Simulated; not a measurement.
Values are calculated unless marked as measured or tabulated.
The krypton ion Kr22+, configuration [He] 2s2 2p5 3s2 3p2 4f1 (not the ground configuration).

Level of theory: scalar-relativistic Kohn-Sham, LDA (Slater exchange, Perdew-Wang correlation), spin-polarised, spherical densities, point nucleus; open shells are filled with parallel spins first (a radial shooting solver on a logarithmic mesh with Libxc functionals).

Energy parts (Ry):
total: -4808.12004
kinetic: 4933.02541
electron-nucleus: -10475.12866
Hartree: 851.55289
exchange-correlation: -117.56968

Orbitals (lengths in bohr, moments of r in powers of bohr; r(max) is where P^2 peaks; r(90%) holds 90 % of the orbital's charge):
orbital  occ.  eigenvalue (Ry)   r(max)     <r^2>  r(90%)
1s up       1        -1121.843  0.02711  0.002320  0.0742
1s down     1        -1121.097  0.02710  0.002318  0.0742
2s up       1        -212.8481   0.1525   0.03792   0.276
2s down     1        -211.9131   0.1527   0.03795   0.277
2p up       3        -198.5887   0.1214   0.02951   0.253
2p down     2        -197.4745   0.1216   0.02957   0.253
3s up       1        -78.35375   0.4196    0.2266   0.648
3s down     1        -77.33864   0.4201    0.2277   0.650
3p up       2        -73.71263   0.4036    0.2163   0.641
3p down     0        -72.67778   0.4041    0.2175   0.643
4f up       1        -33.50475   0.6462    0.6009    1.07
4f down     0        -32.79049   0.6532    0.6160    1.08

The highest occupied level is 4f up at -455.86 eV. The configuration is held as typed, so some empty levels lie below it. Spin moment in Bohr magnetons: 4.

Timing: the calculation behind this took 0.17 s (wall time) on one thread (processor not recorded).
